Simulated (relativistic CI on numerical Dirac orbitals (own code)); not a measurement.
Ra³¹⁺: sensitivity of the levels to the model

Base calculation: Dirac-Coulomb-Breit CI, separate exchange-only KLI orbitals for each configuration, a model potential for QED, unscaled Slater integrals.

CI space (outside the closed core [Ar] 3d10): 4s2.4p6.4d10.4f11, 4s2.4p6.4d10.4f10.5s, 4s2.4p6.4d9.4f12, 4s2.4p6.4d10.4f9.5s2, 4s2.4p6.4d10.4f10.5p, 4s2.4p6.4d8.4f13, 4s2.4p5.4d10.4f12, 4s2.4p6.4d10.4f10.5d, 4s.4p6.4d10.4f12, 4s2.4p4.4d10.4f13, 4s2.4p5.4d9.4f13, 4p6.4d10.4f13, 4s.4p6.4d9.4f13, 4s.4p6.4d10.4f11.5s, 4s.4p5.4d10.4f13, 4s.4p6.4d10.4f11.6s. Levels of other configurations are missing.

The lowest level and the first level of each name with at least 55 % of one term (blank where a level has no safe partner in the second run):

```csv
Level,Base (cm⁻¹),Shift (cm⁻¹)
4s2.4p6.4d10.4f11 4I°_15/2,0,0
4s2.4p6.4d10.4f11 4I°_13/2,63008,-252
4s2.4p6.4d10.4f11 4F°_7/2,99230,-137
4s2.4p6.4d10.4f11 2K°_15/2,113982,-232
4s2.4p6.4d10.4f11 4G°_9/2,121191,-257
4s2.4p6.4d10.4f11 2P°_1/2,135380,-248
4s2.4p6.4d10.4f11 4D°_7/2,153795,-255
4s2.4p6.4d10.4f11 2L°_17/2,158170,-243
4s2.4p6.4d10.4f11 2L°_15/2,220223,-495
4s2.4p6.4d10.4f11 4D°_1/2,225712,-503
4s2.4p6.4d10.4f11 2F°_5/2,275996,-379
4s2.4p6.4d10.4f10.5s 6I_17/2,1239198,-6997
4s2.4p6.4d10.4f10.5s 6I_15/2,1306036,-7232
```

At this charge energies of transitions that change n are usually good to better than 1 %, and those within a shell (Δn = 0) to a few per cent. Terms inside the open d or f shell come out 10 to 20 % too wide with unscaled integrals.

One thing was changed in a second run, which moved the levels as shown. Which?
A. configuration mixing switched off
B. one mean potential for all configurations
C. QED terms removed
D. Breit term removed

C. QED terms removed. QED shifts follow the density of s (and p1/2) electrons at the nucleus, so configurations move by their count of such electrons; where none moves, the smaller shifts of p3/2 electrons and of j = l + 1/2 against j = l − 1/2 set the pattern.

LS names give the leading component of a level, which can be under half, so a name can repeat, a term be missing and a line seem to break the LS rules.

Cost: of two timed runs behind this, the shorter needed 1.4 s of wall time and the longer 1.6 s, on one thread (processor not recorded).
